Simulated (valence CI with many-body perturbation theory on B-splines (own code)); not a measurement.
Results of a calculation; reference values are marked as such.
**Energy levels of Lv¹⁰³⁺**

Method: relativistic CI+MBPT: three valence electrons over a frozen Dirac-Fock core [Ne], radial functions for each j: 9 s, 9 p, 8 d, 6 f, 3 g, 1 h, with the one-electron correlation potential Σ1, the two-electron term Σ2, the three-electron term Σ3, Breit, model QED; selected CI, second order for the rest, scaled by the run's own slope (own B-spline code, finite nucleus).

No measured spectrum was set against this ion. As an estimate, large intervals hold to a few tenths of a per cent, small ones and those within an open d or f shell to about a per cent. The start configuration was taken from a lighter ion of the sequence.

Levels 1 to 40 of 40, with energies above the lowest level, (3s^2 3p1/2) J=1/2. "Leading %" is the weight of the configuration and term that name the level; weights of strongly mixed levels are sums over their largest components and can fall short, so below about 35 % the name and the second component can differ from the true leading terms, or belong to a minority configuration. In the jj column 3d3/2^4 stands for four electrons in 3d with j = 3/2.

| No. | Configuration | Term | J | E (Ry) | Leading % | g | Second component | Leading jj |
| --- | --- | --- | --- | --- | --- | --- | --- | --- |
| 1 | 3s2 3p | 2P° | 1/2 | 0.00 | 100 | 0.607 |  | 3s^2 3p1/2 (100 %) |
| 2 | 3s 3p2 | 4P | 1/2 | 24.16 | 46 | 1.966 | 33 % 3s 3p2 2S | 3s 3p1/2^2 (100 %) |
| 3 | 3s2 3p | 2P° | 3/2 | 273.55 | 99 | 1.296 |  | 3s^2 3p3/2 (99 %) |
| 4 | 3s 3p2 | 4P | 3/2 | 293.15 | 85 | 1.563 | 12 % 3s 3p2 2D | 3s 3p1/2 3p3/2 (98 %) |
| 5 | 3s 3p2 | 2D | 5/2 | 295.59 | 66 | 1.291 | 34 % 3s 3p2 4P | 3s 3p1/2 3p3/2 (100 %) |
| 6 | 3s 3p2 | 2D | 3/2 | 297.74 | 38 | 0.969 | 31 % 3s 3p2 2P | 3s 3p1/2 3p3/2 (74 %) |
| 7 | 3s 3p2 | 2P | 1/2 | 299.56 | 67 | 1.299 | 33 % 3s 3p2 4P | 3s 3p1/2 3p3/2 (100 %) |
| 8 | 3s2 3d | 2D | 3/2 | 304.82 | 72 | 0.815 | 17 % 3s 3p2 2D | 3s^2 3d3/2 (72 %) |
| 9 | 3s 3p 3d | 4F° | 3/2 | 320.07 | 62 | 0.624 | 13 % 3s 3p 3d 2D° | 3s 3p1/2 3d3/2 (88 %) |
| 10 | 3p3 | 2P° | 3/2 | 322.53 | 32 | 1.120 | 18 % 3p3 2D° | 3p1/2^2 3p3/2 (65 %) |
| 11 | 3s 3p 3d | 2F° | 5/2 | 322.91 | 39 | 0.973 | 36 % 3s 3p 3d 4F° | 3s 3p1/2 3d3/2 (100 %) |
| 12 | 3s 3p 3d | 4D° | 1/2 | 327.13 | 51 | 0.413 | 43 % 3s 3p 3d 2P° | 3s 3p1/2 3d3/2 (100 %) |
| 13 | 3s 3p 3d | 2P° | 3/2 | 328.88 | 24 | 1.221 | 22 % 3s 3p 3d 4D° | 3s 3p1/2 3d3/2 (78 %) |
| 14 | 3p2 3d | 2D | 3/2 | 349.53 | 44 | 0.760 | 31 % 3p2 3d 4F | 3p1/2^2 3d3/2 (99 %) |
| 15 | 3s2 3d | 2D | 5/2 | 350.30 | 99 | 1.166 |  | 3s^2 3d5/2 (99 %) |
| 16 | 3s 3p 3d | 4P° | 5/2 | 370.31 | 38 | 1.331 | 32 % 3s 3p 3d 4D° | 3s 3p1/2 3d5/2 (100 %) |
| 17 | 3s 3p 3d | 2F° | 7/2 | 372.44 | 43 | 1.199 | 35 % 3s 3p 3d 4F° | 3s 3p1/2 3d5/2 (100 %) |
| 18 | 3s 3p 3d | 2F° | 5/2 | 373.93 | 49 | 1.009 | 25 % 3s 3p 3d 2D° | 3s 3p1/2 3d5/2 (100 %) |
| 19 | 3s 3p 3d | 2P° | 3/2 | 374.22 | 40 | 1.112 | 30 % 3s 3p 3d 2D° | 3s 3p1/2 3d5/2 (99 %) |
| 20 | 3p2 3d | 2D | 5/2 | 399.23 | 38 | 1.166 | 18 % 3p2 3d 4D | 3p1/2^2 3d5/2 (99 %) |
| 21 | 3s 3p2 | 4P | 5/2 | 568.26 | 66 | 1.422 | 34 % 3s 3p2 2D | 3s 3p3/2^2 (100 %) |
| 22 | 3s 3p2 | 2S | 1/2 | 573.26 | 67 | 1.934 | 21 % 3s 3p2 4P | 3s 3p3/2^2 (100 %) |
| 23 | 3s 3p2 | 2P | 3/2 | 574.12 | 56 | 1.167 | 33 % 3s 3p2 2D | 3s 3p3/2^2 (100 %) |
| 24 | 3p3 | 2D° | 5/2 | 593.37 | 55 | 1.176 | 17 % 3s 3p 3d 4D° | 3p1/2 3p3/2^2 (55 %) |
| 25 | 3p3 | 4S° | 3/2 | 594.56 | 45 | 1.416 | 37 % 3p3 2D° | 3p1/2 3p3/2^2 (82 %) |
| 26 | 3p3 | 2P° | 1/2 | 596.63 | 48 | 1.381 | 39 % 3s 3p 3d 4P° | 3s 3p3/2 3d3/2 (51 %) |
| 27 | 3s 3p 3d | 4D° | 3/2 | 597.02 | 41 | 1.210 | 25 % 3s 3p 3d 4P° | 3s 3p3/2 3d3/2 (89 %) |
| 28 | 3s 3p 3d | 4P° | 1/2 | 597.35 | 42 | 1.322 | 29 % 3p3 2P° | 3s 3p3/2 3d3/2 (71 %) |
| 29 | 3s 3p 3d | 2F° | 7/2 | 597.84 | 49 | 1.168 | 42 % 3s 3p 3d 4F° | 3s 3p3/2 3d3/2 (100 %) |
| 30 | 3p3 | 2D° | 5/2 | 598.14 | 28 | 1.113 | 26 % 3s 3p 3d 4F° | 3s 3p3/2 3d3/2 (72 %) |
| 31 | 3s 3p 3d | 2D° | 3/2 | 602.04 | 54 | 0.991 | 16 % 3s 3p 3d 4P° | 3s 3p3/2 3d3/2 (93 %) |
| 32 | 3s 3p 3d | 2F° | 5/2 | 603.18 | 51 | 0.982 | 16 % 3p3 2D° | 3s 3p3/2 3d3/2 (83 %) |
| 33 | 3s 3p 3d | 2P° | 1/2 | 604.43 | 52 | 0.600 | 22 % 3p3 2P° | 3s 3p3/2 3d3/2 (78 %) |
| 34 | 3p2 3d | 2F | 5/2 | 618.93 | 44 | 0.934 | 34 % 3p2 3d 4F | 3p1/2 3p3/2 3d3/2 (90 %) |
| 35 | 3p2 3d | 4F | 3/2 | 620.12 | 41 | 0.848 | 25 % 3p2 3d 4D | 3p1/2 3p3/2 3d3/2 (98 %) |
| 36 | 3p2 3d | 4D | 1/2 | 620.61 | 80 | 0.152 | 16 % 3p2 3d 2P | 3p1/2 3p3/2 3d3/2 (100 %) |
| 37 | 3p2 3d | 2G | 7/2 | 621.14 | 58 | 0.974 | 25 % 3p2 3d 2F | 3p1/2 3p3/2 3d3/2 (100 %) |
| 38 | 3s 3d2 | 4F | 3/2 | 624.39 | 26 | 0.914 | 21 % 3p2 3d 2D | 3p1/2 3p3/2 3d3/2 (60 %) |
| 39 | 3p2 3d | 2D | 5/2 | 624.54 | 27 | 1.077 | 23 % 3p2 3d 4F | 3p1/2 3p3/2 3d3/2 (79 %) |
| 40 | 3p2 3d | 2P | 1/2 | 625.14 | 28 | 1.690 | 27 % 3p2 3d 4P | 3p1/2 3p3/2 3d3/2 (78 %) |

The ionisation energy to 3s2 1S_0 of the next ion comes out as 21684 eV. All 40 levels together are meant to be complete up to 626.12 Ry.

Timing: the run behind this took 26 s of wall time on one thread of Arm Neoverse N1. The host was shared with other jobs, which can slow a run.
